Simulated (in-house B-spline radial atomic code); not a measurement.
## Ionising Cm with different functionals

Computed with an all-electron radial atomic-structure program (B-spline basis): four-component Dirac-Coulomb Hamiltonian, Fermi nucleus of rms radius 5.81532 fm, spin-restricted, spherical fractional occupations for the functionals, and exact exchange of hybrids averaged over the configuration. The ionisation energy is the difference of two self-consistent energies, [Rn] 5f7 6d1 7s2 → [Rn] 5f7 7s2, without Breit or QED terms; ε is the level of the shell that loses the electron (mean over j). The electron is taken from both j subshells in proportion to 2j + 1, so the result is a j average, not the step between ground levels.

```
   method                    rung  ΔSCF (eV)  -ε(6d) (eV)
    B3LYP           global hybrid          ?            ?
     PBE0           global hybrid       5.20         2.92
  LC-wPBE  range-separated hybrid       5.04         5.08
CAM-B3LYP  range-separated hybrid          ?            ?
```

Task: What does CAM-B3LYP give?

Result: ΔSCF 5.13 eV, and -ε(6d) = 4.01 eV.

Task: What does B3LYP give?

Result: ΔSCF 5.23 eV, and -ε(6d) = 2.75 eV.

Task: Among the functionals, which spreads more, the ΔSCF values or the orbital energies?

Result: The orbital energies: ΔSCF values span about 0.19 eV and the orbital energies 2.33 eV; here energy differences depend much less on the functional than eigenvalues do.

Task: How do they compare with the NIST value?

Result: NIST lists 5.992 eV (measured, ground level to ground level). Errors run from -0.95 to -0.76 eV. The correlated functionals all miss on the same side by more than they spread, so the cause is common to them (Breit-QED terms, spin polarisation, the choice among j levels, multiplet and fine-structure energies, or a listed next ion that isn't the cheapest removal here) and closeness doesn't rank the functionals.

Timing: 4 timed runs behind this needed 2.9 to 15 s of wall time each, on one thread (processor not recorded).
